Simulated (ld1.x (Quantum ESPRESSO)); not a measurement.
Transferability test, PAW potential for Cr

```json
{
 "Element": "Cr",
 "Generator": "ld1.x (Quantum ESPRESSO) 7.5",
 "Type": "PAW",
 "Functional": "PBE",
 "Relativity": "scalar-relativistic",
 "Frozen core": "[Ar]",
 "Valence charge": "6",
 "Reference configuration": "3d4 4s2 4p0",
 "Partial waves": "4s (bound): rcut 2.20, rcutus 2.85 bohr; 4s channel at 1.1 Ry: rcut 2.20, rcutus 2.85 bohr; 4p (bound, empty): rcut 3.10, rcutus 4.30 bohr; 4p channel at 1.05 Ry: rcut 3.10, rcutus 4.30 bohr; 3d (bound): rcut 2.15, rcutus 2.30 bohr; 3d channel at 1.15 Ry: rcut 2.15, rcutus 2.30 bohr; 4f channel at -0.2 Ry: rcut 3.85, rcutus 4.20 bohr",
 "Local potential": "all-electron potential smoothed inside 3.60 bohr (lloc = -1)",
 "Core correction": "a·sin(br)/r model core inside 2.15 bohr",
 "Augmentation charge": "PSQ, inside the norm-conserving radii"
}
```

Energies are relative to the spin-unpolarised reference configuration 3d4 4s2 4p0; without spin polarisation the order of configurations can differ from experiment. Not all tests gave a result: 1 of 7 tests not solved or not reliable. Left out of the table: 3d6 4s0 4p0 (solver errors, printed error -272 eV). The frozen-core shift is the all-electron ΔE with the core orbitals held at their reference shape minus the fully relaxed ΔE.

Its overlap operator is not positive definite in a basis up to 400 Ry (lowest eigenvalue p -107.76, f -0.07), so the file is unfit for use: the generalised eigenproblem breaks down once the basis is large enough, and its test numbers describe a broken file.

```csv
valence configuration,charge,ΔE all-electron (eV),error AE − PS (meV),frozen-core shift (meV)
3d5 4s1 4p0,0,0.100,-92,+82
3d5 4s0 4p0,+1,7.001,-187,+129
3d4 4s0 4p0,+2,23.053,-15,+10
3d5 4s0 4p1,0,3.221,-129,+100
3d5 4s0.5 4p0,+0.5,2.807,-133,+106
3d2 4s0 4p0,+4,102.162,-2680,+2189
```

The ghost test of this file was not conclusive.

Cost: the run behind this took 3.2 s of wall time on one thread (processor not recorded).
